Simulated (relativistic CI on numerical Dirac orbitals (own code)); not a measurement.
**Level scheme of Rf⁵⁺**

Calculated at this level of theory: Dirac-Coulomb-Breit CI, KLI orbitals optimised for each configuration, QED by a radiative potential, valence Slater integrals scaled by 0.85, P86 correlation energy added to each configuration (own radial code, finite nucleus).

Configuration list (outside the closed core [Xe] 4f14 5d10): 5f¹³6s²6p⁶, 5f¹⁴6s²6p⁵, 5f¹³6s²6p⁵6d, 5f¹²6s²6p⁶6d, 5f¹²6s²6p⁶7s, 5f¹²6s²6p⁶5g, 5f¹³6s²6p⁵6f, 5f¹²6s²6p⁶7p, 5f¹³6s²6p⁵7s, 5f¹²6s²6p⁶7d, 5f¹²6s²6p⁶8s, 5f¹²6s²6p⁶6f, 5f¹³6s6p⁶6d, 5f¹³6s²6p⁵7p, 5f¹²6s²6p⁶8p, 5f¹²6s²6p⁶7f, 5f¹²6s²6p⁶9s, 5f¹⁴6s6p⁶, 5f¹²6s²6p⁶9p, 5f¹³6s²6p⁵8p, 5f¹³6s6p⁶7s, 5f¹¹6s²6p⁶7s², 5f¹¹6s²6p⁵6d7s², 5f¹⁰6s²6p⁶6d7s², 5f¹⁰6s²6p⁶5g7s², 5f¹¹6s²6p⁵6f7s². Double excitations out of closed p, d and f shells are left out; levels of such configurations are missing from the list, as are those of other unlisted configurations, and high levels can miss mixing partners.

The lowest level is 5f¹³6s²6p⁶ ²F°7/2, with 100 % of that term; Hund's rules for 5f¹³6s²6p⁶ give ²F° with J = 7/2, in agreement.

| No. | Configuration | Term | J | E (cm⁻¹) | % | Next component (%) | Landé g | Lifetime (s) |
| --- | --- | --- | --- | --- | --- | --- | --- | --- |
| 1 | 5f¹³6s²6p⁶ | ²F° | 7/2 | 0.0 | 100 |  | 1.142 |  |
| 2 | 5f¹³6s²6p⁶ | ²F° | 5/2 | 23181.5 | 100 |  | 0.855 | 5.23e-03 |
| 3 | 5f¹⁴6s²6p⁵ | ²P° | 3/2 | 91455.8 | 100 |  | 1.333 | 1.81e-03 |
| 4 | 5f¹²6s²6p⁶6d | ⁴F | 9/2 | 179748.7 | 73 | 15 ⁴G | 1.278 | 9.01e-06 |
| 5 | 5f¹²6s²6p⁶6d | ²K | 15/2 | 185645.7 | 51 | 36 ⁴K | 1.081 |  |
| 6 | 5f¹²6s²6p⁶6d | ⁴F | 7/2 | 186449.9 | 32 | 25 ²F | 1.167 | 1.78e-07 |
| 7 | 5f¹²6s²6p⁶6d | ⁴G | 11/2 | 186591.0 | 54 | 24 ⁴H | 1.187 |  |
| 8 | 5f¹²6s²6p⁶6d | ²F | 5/2 | 188577.6 | 31 | 23 ⁴D | 1.162 | 1.80e-07 |
| 9 | 5f¹²6s²6p⁶6d | ⁴I | 13/2 | 190747.8 | 32 | 32 ⁴H | 1.126 |  |
| 10 | 5f¹²6s²6p⁶6d | ²H | 9/2 | 190922.7 | 25 | 24 ⁴G | 1.109 | 4.73e-07 |
| 11 | 5f¹²6s²6p⁶6d | ²I | 11/2 | 192139.6 | 27 | 26 ²H | 1.083 |  |
| 12 | 5f¹²6s²6p⁶6d | ⁴K | 17/2 | 196928.1 | 96 | 4 ²L | 1.171 | 5.61e-02 |
| 13 | 5f¹²6s²6p⁶6d | ²D | 3/2 | 198404.8 | 62 | 17 ⁴D | 0.872 | 2.32e-07 |
| 14 | 5f¹²6s²6p⁶6d | ⁴F | 7/2 | 199545.9 | 48 | 25 ²F | 1.141 | 5.79e-09 |
| 15 | 5f¹²6s²6p⁶6d | ²F | 5/2 | 199832.1 | 36 | 22 ⁴P | 1.088 | 4.81e-08 |
| 16 | 5f¹²6s²6p⁶6d | ²G | 9/2 | 201361.1 | 28 | 27 ⁴F | 1.154 | 2.87e-09 |
| 17 | 5f¹²6s²6p⁶6d | ⁴H | 13/2 | 201689.3 | 53 | 31 ²I | 1.146 |  |
| 18 | 5f¹²6s²6p⁶6d | ²H | 11/2 | 202195.0 | 44 | 40 ⁴G | 1.153 |  |
| 19 | 5f¹²6s²6p⁶6d | ⁴I | 15/2 | 202513.4 | 81 | 18 ²K | 1.174 | 3.94e-02 |
| 20 | 5f¹²6s²6p⁶6d | ²G | 7/2 | 203624.3 | 27 | 26 ²F | 1.095 | 1.19e-08 |
| 21 | 5f¹²6s²6p⁶6d | ⁴G | 11/2 | 204186.0 | 32 | 32 ²H | 1.103 |  |
| 22 | 5f¹²6s²6p⁶6d | ²F | 7/2 | 205132.5 | 33 | 20 ⁴H | 0.990 | 2.74e-08 |
| 23 | 5f¹²6s²6p⁶6d | ²G | 9/2 | 205443.3 | 35 | 31 ⁴F | 1.144 | 3.47e-08 |
| 24 | 5f¹²6s²6p⁶6d | ⁴F | 5/2 | 205731.3 | 39 | 18 ⁴G | 0.983 | 8.14e-09 |
| 25 | 5f¹²6s²6p⁶6d | ²D | 3/2 | 207843.9 | 36 | 27 ²P | 1.000 | 1.70e-06 |
| 26 | 5f¹²6s²6p⁶6d | ⁴K | 13/2 | 207926.3 | 48 | 27 ²K | 0.998 | 4.15e-03 |
| 27 | 5f¹²6s²6p⁶6d | ⁴H | 13/2 | 208980.6 | 49 | 42 ²I | 1.142 |  |
| 28 | 5f¹²6s²6p⁶6d | ²F | 5/2 | 209400.3 | 31 | 21 ⁴F | 1.023 | 2.02e-08 |
| 29 | 5f¹²6s²6p⁶6d | ²P | 1/2 | 209701.4 | 44 | 20 ⁴D | 1.123 | 5.77e-06 |
| 30 | 5f¹²6s²6p⁶6d | ²G | 7/2 | 209773.4 | 28 | 25 ²F | 1.077 | 1.95e-09 |
| 31 | 5f¹²6s²6p⁶6d | ²G | 9/2 | 210882.9 | 43 | 41 ⁴H | 1.033 | 3.74e-09 |
| 32 | 5f¹²6s²6p⁶6d | ⁴D | 3/2 | 212428.7 | 40 | 34 ⁴F | 0.935 | 4.54e-07 |
| 33 | 5f¹²6s²6p⁶6d | ²D | 5/2 | 212593.5 | 39 | 26 ⁴D | 1.158 | 6.50e-08 |
| 34 | 5f¹²6s²6p⁶6d | ⁴I | 11/2 | 212659.1 | 36 | 35 ²H | 0.993 | 4.91e-03 |
| 35 | 5f¹²6s²6p⁶6d | ⁴G | 7/2 | 213676.2 | 40 | 23 ²F | 1.032 | 1.11e-06 |
| 36 | 5f¹²6s²6p⁶6d | ²H | 11/2 | 214349.5 | 32 | 29 ²I | 0.989 | 6.37e-03 |
| 37 | 5f¹²6s²6p⁶6d | ²G | 9/2 | 214598.1 | 33 | 31 ²H | 1.009 | 8.71e-09 |
| 38 | 5f¹²6s²6p⁶6d | ²F | 7/2 | 216442.9 | 40 | 15 ⁴D | 1.086 | 7.47e-08 |
| 39 | 5f¹²6s²6p⁶6d | ⁴H | 9/2 | 217773.5 | 42 | 32 ²G | 1.044 | 1.91e-08 |
| 40 | 5f¹²6s²6p⁶6d | ²D | 5/2 | 218707.6 | 29 | 23 ⁴P | 1.155 | 3.07e-09 |
| 41 | 5f¹²6s²6p⁶6d | ⁴G | 7/2 | 220010.9 | 38 | 23 ⁴F | 1.084 | 1.66e-08 |
| 42 | 5f¹²6s²6p⁶6d | ⁴D | 1/2 | 220038.6 | 88 | 7 ⁴P | 0.273 |  |
| 43 | 5f¹²6s²6p⁶6d | ⁴K | 15/2 | 220676.8 | 63 | 30 ²K | 1.090 | 2.88e-03 |
| 44 | 5f¹²6s²6p⁶6d | ²G | 9/2 | 220698.7 | 41 | 27 ²H | 1.095 | 2.06e-07 |
| 45 | 5f¹²6s²6p⁶6d | ²P | 3/2 | 220808.5 | 39 | 23 ⁴P | 1.241 | 7.36e-08 |

Energies count from the lowest computed level; ° marks odd parity; lifetimes are radiative, by E1, M1, E2 decay to levels of this space only; some are left blank where a channel outside the calculation adds to the decay or the decay crosses a small, uncertain gap.

The mean weight of the leading LS term, summed over parents, in these 45 levels is 47 %, and that of the leading jj configuration (from the same eigenvectors) 82 %, so jj coupling describes them better and the LS labels are nominal.

At this charge configurations can still be misplaced by up to about 7 % of their energy. Levels and lines within the n = 5 or 6 shells can be off by up to 10 % or somewhat more, and those that change n by about 2 %, since core polarisation is missing. Levels that differ in their count of f electrons can be misplaced by several ten thousand cm⁻¹, since the correlation energy of f electrons is missing or only estimated; rates across such gaps can be off by orders of magnitude.

LS names give the leading component of a level, which can be under half, so a name can repeat, a term be missing and a line seem to break the LS rules.

Time and hardware: the run behind this took 29 s on one thread of Arm Neoverse N1. The host was shared, so the time is rough.
